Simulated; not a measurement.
Program: an electronic-structure code. Geometries: PBE0-D4/def2-TZVP. ΔE: electronic, gas phase. CCSD(T)/CBS is the MP2 limit (def2-TZVPP, def2-QZVPP) plus CCSD(T) − MP2 in def2-TZVPP, frozen cores. DFT in def2-TZVPP. For Ge outer-core shells are correlated without core-valence functions, which leaves a few kJ/mol of doubt a bond. Scalar relativity is left out up to krypton. One conformer a species, not always the lowest.

`[NH2][GeH2][SiH2]O` + `OCO[SiH2]F` → `[NH2][GeH2][CH2]O` + `O[SiH2]O[SiH2]F`  (redistribution)

```tsv
level	ΔE (kJ/mol)
PBE-D4	-124.4
r2SCAN	-142.7
MP2/def2-TZVPP	-161.9
SCS-MP2/def2-QZVPP	-164.3
```

(1) What does CCSD(T)/CBS give? (Best estimate.)

Largest T1 diagnostic among the species: 0.012.

Results:

(1) The calculation gave: -155.0 kJ/mol. The listed levels differ from it by 30.6, 12.3, -6.9, -9.3 kJ/mol.

From PBE to PBE0 (25 % exact exchange), in def2-TZVPP and without D4, ΔE moves by −9.2 kJ/mol.

CCSD(T)/CBS has its own doubt, a few kJ/mol and more with outer-core shells, so smaller differences from it don't rank the levels.

Wall-clock times of runs on species here (10 to 11 atoms): PBE-D4/def2-TZVPP single point (4 runs), 2 to 4 s each; CCSD(T)/def2-TZVPP single point (4 runs), 2 to 4.8 min each. They ran on 4 threads of various Arm Neoverse processors. The hosts were shared, and the program was a development build.
